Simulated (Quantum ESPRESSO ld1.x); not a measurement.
Results of a calculation; reference values are marked as such.
Question: Species: At5+. Configuration: [Hg]. Code: ld1.x of Quantum ESPRESSO 7.5. Model: Dirac Kohn-Sham, PBE, spin-unpolarised, spherical densities, point nucleus.

Spin-orbit splittings of the eigenvalues, e(l+1/2) - e(l-1/2), with zeta = 2 splitting/(2l+1) and mean radii in bohr:

shell  occ.  splitting (eV)  zeta (eV)  <r> j=l-1/2  <r> j=l+1/2
2p        6            2601       1734      0.05196      0.06126
3p        6           586.3      390.9       0.1559       0.1728
3d       10           123.2      49.30       0.1498       0.1548
4p        6           146.4      97.63       0.3632       0.3982
4d       10           27.30      10.92       0.3999       0.4109
4f       14               ?          ?       0.4147       0.4206
5p        6           29.93      19.96       0.8335       0.9178
5d       10           4.034      1.613        1.084        1.117

Estimate the 4f splitting.

Answer: 6.499 eV (zeta = 1.857 eV).

Timing: the calculation behind this took 1.6 s on one thread (processor not recorded).
